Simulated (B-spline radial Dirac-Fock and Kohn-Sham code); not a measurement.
## Energy-loss ionisation edge N3 of Og

System: the free oganesson atom, configuration [Rn] 5f14 6d10 7s2 7p6 (predicted ground configuration). The computed values come from an atomic code on a B-spline grid: the first Born approximation with generalised oscillator strengths from a Dirac-Hartree-Slater potential (longitudinal and transverse terms; continuum final states only, so no white lines or fine structure). The edge is taken at 2441.7 eV (orbital energy of the model).

Generalised oscillator strength df/dE of the whole subshell in 10⁻³ per eV, against momentum transfer:

```
q (1/a₀)  50 eV above  65 eV above  150 eV above  250 eV above
  0.0400        0.683        0.681         0.652         0.621
  0.0695        0.683        0.681         0.652         0.621
   0.121        0.683        0.681         0.652         0.621
   0.210        0.684        0.681         0.653         0.622
   0.365        0.685        0.682         0.654         0.623
   0.634        0.688        0.685         0.656         0.625
    1.10        0.699        0.695         0.665         0.633
    1.91        0.745        0.728         0.691         0.657
    3.33        0.949        0.852         0.777         0.732
    5.78         1.70         1.24          1.00         0.928
    10.0         2.29         1.41          1.04         0.991
    17.5        0.606        0.363         0.274         0.278
    30.3       0.0147       0.0106       0.00942       0.00990
```

As q goes to zero the values tend to the optical oscillator strength. At 250 eV above the edge the largest value on this grid is at q = 10.0 per a₀; a free electron at rest would take up the loss of 2692 eV at q = 14.1 per a₀, where the Bethe ridge forms once the loss is well above the edge energy.
